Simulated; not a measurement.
Values are calculated unless marked as measured or tabulated.
How relativity changes the ionisation of the rutherfordium ion Rf3+ ([Rn] 5f14 7s1) to Rf4+ ([Rn] 5f14). Spin-unpolarised spherical Kohn-Sham, LDA (Slater exchange, Perdew-Wang correlation), point nucleus unless stated (finite: rms radius 5.9532 fm), a radial shooting solver on a logarithmic mesh with Libxc functionals. A level marked "c x" has the speed of light scaled by that factor.

| level | E(Rf3+) (hartree) | E(Rf4+) (hartree) | IE (eV) | HOMO | <r> HOMO (bohr) |
|---|---|---|---|---|---|
| non-rel. | -34328.3661 | -34327.3629 | 27.298 | 7s | 3.140 |
| scalar-rel. | -38504.6454 | -38503.4548 | 32.399 | 7s | 2.678 |
| scalar-rel., finite nucleus | -38441.0381 | -38439.8505 | 32.314 | 7s | 2.684 |
| Dirac | -38758.4379 | -38757.2492 | 32.347 | 7s1/2 | 2.685 |
| Dirac, finite nucleus | -38692.7736 | -38691.5880 | 32.264 | 7s1/2 | 2.691 |
| Dirac, c x 1.5 | -35906.6489 | -35905.5842 | 28.972 | 7s1/2 | 2.968 |
| Dirac, c x 100 | -34328.6780 | -34327.6748 | 27.299 | 7s1/2 | 3.140 |

NIST Atomic Spectra Database: 31.87 eV (theoretical). The relativistic part of the total energy of Rf3+ is -4364 hartree (Dirac, finite nucleus), 13 % of the non-relativistic value. Spin polarisation and multiplet splitting of open shells are left out at every level.

Beside tabulated values, note that relativity, absent from the non-relativistic runs, is large for the heavy elements, and spin-unpolarised runs miss the spin-polarisation part of the exchange energy of open shells, and scalar-relativistic runs lack spin-orbit coupling.

Time and hardware: 14 timed runs behind this needed 0.14 to 0.22 s of wall time each (median 0.2 s), on one thread (processor not recorded).
